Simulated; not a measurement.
Reaction (formal exchange of groups at a C–S bond): `NC/N=C/S` + BH₃ → `B/C=N/CN` + H₂S

Calculated with an electronic-structure code (gas phase, PBE0-D4/def2-TZVP geometries, no zero-point term in ΔE). CCSD(T)/CBS adds triple-zeta CCSD(T) − MP2 to the extrapolated MP2 energy (def2 sets, frozen cores). This one scheme is used for every species. Double bonds are as drawn, so ΔE can hold a change between cis and trans. Functionals use def2-TZVPP. One conformer a species, not always the lowest.

`NC/N=C/S`:

Cartesian coordinates in Å:
```
N 0.245 -2.030 0.505
C 0.452 -0.932 -0.399
N 0.540 0.359 0.264
C -0.245 1.262 -0.117
S -0.213 2.848 0.629
H 0.994 -2.064 1.186
H -0.617 -1.902 1.021
H -0.351 -0.940 -1.151
H 1.398 -1.093 -0.924
H -0.983 1.135 -0.921
H -1.222 3.356 -0.094
```

BH₃:

```xyz
4

B     0.000    0.000    0.000
H    -0.504   -0.140   -1.073
H     0.640   -0.886    0.480
H    -0.136    1.027    0.593
```

`B/C=N/CN`:

Z-matrix (Å, degrees):
```
C
N 1 1.441
N 1 1.446 2 117.2
H 1 1.099 2 113.4 3 -122.2
H 1 1.095 2 109.6 3 120.4
H 2 1.009 1 113.0 3 94.7
H 2 1.008 1 112.5 3 -141.5
C 3 1.278 1 119.9 2 1.6
B 8 1.553 3 118.2 1 176.5
H 8 1.098 3 119.0 1 0.3
H 9 1.194 8 119.4 3 14.4
H 9 1.198 8 120.4 3 -164.9
```

H₂S:

```xyz
3

S     0.607   -0.017   -0.122
H    -0.327    0.943   -0.189
H    -0.280   -0.925    0.311
```

```json
{"level": "PBE-D4", "ΔE (kcal/mol)": "-6.1", "difference from CCSD(T)/CBS": "1.1"}
{"level": "PBE0-D4", "ΔE (kcal/mol)": "-6.6", "difference from CCSD(T)/CBS": "0.6"}
{"level": "PBE", "ΔE (kcal/mol)": "-6.3", "difference from CCSD(T)/CBS": "0.9"}
{"level": "PBE0", "ΔE (kcal/mol)": "-6.8", "difference from CCSD(T)/CBS": "0.4"}
{"level": "MP2/def2-TZVPP", "ΔE (kcal/mol)": "-5.6", "difference from CCSD(T)/CBS": "1.6"}
{"level": "CCSD/def2-TZVPP", "ΔE (kcal/mol)": "-7.6", "difference from CCSD(T)/CBS": "-0.4"}
{"level": "CCSD(T)/def2-TZVPP", "ΔE (kcal/mol)": "-7.2", "difference from CCSD(T)/CBS": "0.0"}
{"level": "MP2/def2-QZVPP", "ΔE (kcal/mol)": "-5.6", "difference from CCSD(T)/CBS": "1.6"}
{"level": "HF/CBS(def2)", "ΔE (kcal/mol)": "-6.7", "difference from CCSD(T)/CBS": "0.5"}
{"level": "CCSD/CBS(def2)", "ΔE (kcal/mol)": "-7.6", "difference from CCSD(T)/CBS": "-0.4"}
{"level": "CCSD(T)/CBS", "ΔE (kcal/mol)": "-7.2", "difference from CCSD(T)/CBS": "0"}
```

Largest T1 diagnostic among the species: 0.012.

CCSD(T)/CBS has its own doubt, a few kJ/mol and more with outer-core shells, so smaller differences from it don't rank the levels.

Wall times of runs on species here (3 to 12 atoms): PBE-D4/def2-TZVPP single point (4 runs), 0.2 to 3.3 s each on 2 to 4 threads; PBE0-D4/def2-TZVPP single point (4 runs), 0.25 to 3.8 s each on 2 to 4 threads; PBE0-D4/def2-TZVP vibrational analysis (3 runs), 2.9 s to 2.1 min each on 2 to 4 threads; PBE0-D4/def2-TZVP relaxation (4 runs), 0.6 to 68 s each on 2 to 4 threads; MP2/def2-QZVPP single point (2 runs), 16 to 40 s each on 4 threads; CCSD(T)/def2-TZVPP single point (4 runs), 0.3 s to 2.8 min each on 2 to 4 threads. They ran on Arm Neoverse V1 or Arm Neoverse V2 (where recorded). Some hosts were shared, so the times are rough. The program was a development build.
